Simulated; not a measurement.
Lr XLI, 63 electrons, occupied as [Kr] 4d10 4f14 5s2 5p1. Method: scalar-relativistic Kohn-Sham, exchange-only LDA, spin-polarised, spherical densities, point nucleus; open shells are filled with parallel spins first (spin-orbit coupling, left out, can overturn this in heavy ions); computed with a radial shooting solver on a logarithmic mesh with Libxc functionals.

Unscreened Slater integrals over Kohn-Sham orbitals (cm^-1). They are taken over the spin-up orbitals.

| integral | value |
|---|---|
| F0(5p,5p) | 363940 |
| F2(5p,5p) | 194590 |
| F0(5p,5s) | 379240 |
| G1(5p,5s) | 246590 |
| F0(5p,4f) | 443220 |
| F2(5p,4f) | 149320 |
| G2(5p,4f) | 43954 |
| G4(5p,4f) | 42122 |
| F0(5p,4d) | 439090 |
| F2(5p,4d) | 154990 |
| G1(5p,4d) | 43941 |
| G3(5p,4d) | 45219 |
| F0(5s,5s) | 398010 |
| F0(5s,4f) | 475260 |
| G3(5s,4f) | 55500 |
| F0(5s,4d) | 470400 |
| G2(5s,4d) | 60230 |
| F0(4f,4f) | 712470 |
| F2(4f,4f) | 375890 |
| F4(4f,4f) | 244880 |
| F6(4f,4f) | 179020 |
| F0(4f,4d) | 683920 |
| F2(4f,4d) | 340590 |
| F4(4f,4d) | 221000 |
| G1(4f,4d) | 357950 |
| G3(4f,4d) | 243720 |
| G5(4f,4d) | 178060 |
| F0(4d,4d) | 669160 |
| F2(4d,4d) | 340970 |
| F4(4d,4d) | 231150 |

Derived for the open shells (J is the average intra-shell exchange parameter used in DFT+U). 5p: J = F2/5 = 38920 cm^-1.

Run time: the calculation behind this took 0.27 s on one thread (processor not recorded).
